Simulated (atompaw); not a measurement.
# Scattering properties, PAW (atompaw) potential for rhenium

- Element: rhenium (Re)
- Generator: atompaw 4.2.0.5
- Type: PAW
- Functional: LDA (PW92)
- Relativity: scalar-relativistic
- Frozen core: [Xe] 4f14
- Valence charge: 7
- Reference configuration: 5d5 6s1.5 6p0 (charge +0.5)
- Partial waves: 6s (bound): rc 2.95 bohr; 6s channel at -0.3 Ry: rc 2.95 bohr; 6p (bound, empty): rc 2.95 bohr; 6p channel at 0.05 Ry: rc 2.95 bohr; 5d (bound): rc 2.95 bohr; 5d channel at 4.45 Ry: rc 2.95 bohr
- Local potential: troulliermartins scheme with l = 3 at 0 Ry, radius 2.30 bohr
- Core correction: smooth core density matched at 2.50 bohr
- Augmentation charge: sinc compensation charge, radius 2.40 bohr; PAW radius 2.95 bohr; waves and projectors: custom rrkj gramschmidtortho

The phase is arctan(r·u′/u) with u = r·R(r), unwrapped; energies in Ry, scanned from -3 to 5 Ry. A pole is an energy at which the radial function vanishes at the test radius. The pseudo phase is shifted by a multiple of π to meet the all-electron one at the reference energy, and phase errors are pseudo minus all-electron; the curves can meet again beyond the range given. Levels narrower than the energy grid can be missing from the lists of poles.

For each channel, where are the poles, and over which energies does the pseudopotential scatter like the atom?

```csv
channel,radius (bohr),reference energy (Ry),"poles, all-electron","poles, pseudo",unbroken range about the reference energy with phases within 0.05 rad,phase error 1 Ry above the reference energy (rad)
s,2.96,-0.70,0.69,0.69,below 3.0,-0.000
p,2.96,-0.31,2.03,2.06,below 4.6,+0.002
d,2.96,-0.68,"-0.39, 4.39","-0.39, 4.39",below 1.4,+0.005
```

Note: ghost state, extra bound levels that the all-electron valence spectrum of the same l lacks: s at -50.6 eV. A true bound ghost makes a file unfit for plane-wave use.

Phases in the d channel:

```tsv
E (Ry)	all-electron	pseudo
-3.00	1.360	1.361
-2.52	1.335	1.336
-2.04	1.297	1.298
-1.56	1.222	1.224
-1.08	0.953	0.957
-0.60	-1.320	-1.320
-0.12	-1.697	-1.694
0.36	-1.834	-1.829
0.84	-2.001	-1.988
1.32	-2.393	-2.355
1.80	-3.523	-3.454
2.28	-4.256	-4.239
2.76	-4.485	-4.480
3.24	-4.590	-4.588
3.72	-4.652	-4.652
4.20	-4.697	-4.697
4.68	-4.734	-4.734
```

Cost: the atompaw run behind this took 16 s of wall time on one thread (processor not recorded).
